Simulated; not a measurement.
cis-NiCl2(SeMe2)2 (C₄H₁₂Cl₂NiSe₂) was relaxed with PBE-D4 (def2-SVP) in these states: charge +1 doublet, charge -1 doublet, neutral singlet, neutral triplet. The geometries follow in no particular order.

A:

```
atom   x (Å)   y (Å)   z (Å)
 Ni1   0.413   0.540  -0.415
 Cl2   2.499  -0.189  -0.543
 Cl3  -0.882   2.229  -1.000
 Se4   0.170   0.371   1.959
  C5  -1.625   1.101   2.263
  C6   1.175   2.039   2.193
  H7  -1.825   1.847   1.471
  H8  -1.684   1.534   3.280
  H9  -2.333   0.256   2.174
 H10   0.731   2.800   1.523
 H11   1.148   2.353   3.253
 H12   2.208   1.810   1.871
Se13  -0.902  -1.244  -1.319
 C14   0.177  -2.830  -0.909
 C15  -0.181  -0.888  -3.108
 H16   1.240  -2.521  -0.899
 H17  -0.028  -3.623  -1.653
 H18  -0.128  -3.173   0.098
 H19   0.921  -0.842  -3.027
 H20  -0.514  -1.672  -3.814
 H21  -0.581   0.101  -3.398
```

B:

```xyz
21

Ni    0.3407   -0.4738   -0.3850
Cl    1.0079   -0.3156   -2.5920
Cl    1.0704   -2.5760    0.2365
Se   -1.6960   -0.5938    0.7207
C    -1.2384   -1.4064    2.4767
C    -2.3399   -2.2886   -0.0616
H    -0.4255   -2.1300    2.2526
H    -2.1237   -1.8769    2.9519
H    -0.8545   -0.5844    3.1115
H    -1.4642   -2.9711   -0.0444
H    -3.2138   -2.6831    0.4963
H    -2.6169   -2.0657   -1.1097
Se    0.8986    1.7053    0.1856
C     0.2480    2.7825   -1.3537
C     2.7743    1.6860   -0.4316
H     0.4173    2.1389   -2.2435
H     0.7679    3.7607   -1.4164
H    -0.8368    2.9350   -1.1927
H     2.7532    1.1773   -1.4183
H     3.1939    2.7119   -0.4764
H     3.3374    1.0678    0.2936
```

C:

Cartesian coordinates in Å:
```
Ni 0.680 -0.284 -0.365
Cl 1.590 -0.052 -2.344
Cl 2.334 -1.586 0.242
Se -0.328 -0.550 1.705
C 1.118 -0.203 2.985
C -0.364 -2.500 1.925
H 2.012 -0.736 2.606
H 0.798 -0.550 3.986
H 1.285 0.889 2.993
H 0.639 -2.871 1.636
H -0.631 -2.738 2.972
H -1.137 -2.887 1.234
Se -1.059 1.129 -0.962
C -1.664 0.432 -2.693
C -0.119 2.702 -1.665
H -0.753 0.211 -3.283
H -2.318 1.185 -3.171
H -2.231 -0.494 -2.486
H 0.674 2.323 -2.340
H -0.850 3.356 -2.177
H 0.324 3.226 -0.798
```

D:

```csv
atom,x (Å),y (Å),z (Å)
Ni1,-0.644,0.016,0.751
Cl2,-0.464,-1.062,2.581
Cl3,-2.444,1.158,0.823
Se4,-0.823,-0.277,-1.582
C5,-1.198,1.493,-2.320
C6,-2.606,-1.063,-1.735
H7,-1.997,1.960,-1.716
H8,-1.500,1.356,-3.376
H9,-0.260,2.075,-2.265
H10,-3.337,-0.385,-1.259
H11,-2.809,-1.212,-2.813
H12,-2.575,-2.039,-1.214
Se13,1.696,0.248,0.560
C14,2.440,-1.532,0.872
C15,2.143,1.078,2.272
H16,1.955,-1.961,1.768
H17,3.532,-1.417,1.004
H18,2.227,-2.137,-0.029
H19,1.772,0.433,3.089
H20,3.243,1.201,2.299
H21,1.648,2.066,2.292
```

Judge from the bond lengths which geometry belongs to which state (an estimate).

A is the neutral triplet (Ni1–Cl2 2.213 Å, Ni1–Cl3 2.207 Å, Ni1–Se4 2.393 Å); B is the charge -1 doublet (Ni1–Cl2 2.311 Å, Ni1–Cl3 2.310 Å, Ni1–Se4 2.321 Å); C is the neutral singlet (Ni1–Cl2 2.190 Å, Ni1–Cl3 2.191 Å, Ni1–Se4 2.318 Å); D is the charge +1 doublet (Ni1–Cl2 2.132 Å, Ni1–Cl3 2.133 Å, Ni1–Se4 2.358 Å).

At PBE-D4/def2-SVP the highest occupied level of the relaxed charge -1 doublet lies above zero (up to 1.27 eV). It is a level of β spin, whose loss leaves a triplet; that state wasn't run at this geometry and level. The electron is either unbound and held by the finite basis, or the level is raised by self-interaction error. The restricted singlet is unstable towards broken spin symmetry in Hartree–Fock (as tested in another run); at PBE-D4/def2-SVP this wasn't settled. At PBE0-D4/def2-TZVP a triplet lies 0.82 eV below the neutral singlet. The name describes the singlet; other states may take another shape.

Run times: 4 timed runs behind this (PBE-D4/def2-SVP relaxation; inputs of 21 atoms) took 26 to 53 s of wall time each, on one NVIDIA H100 GPU, with 2 threads of AMD EPYC 7R13. Launch command: `dft run in.yaml --threads 2 --pin off --events-out ev --progress --plain --max-ram 22528MiB --backend cuda --devices 0, --max-vram 18GiB`. The hosts and some GPUs were shared, and the program was a development build.
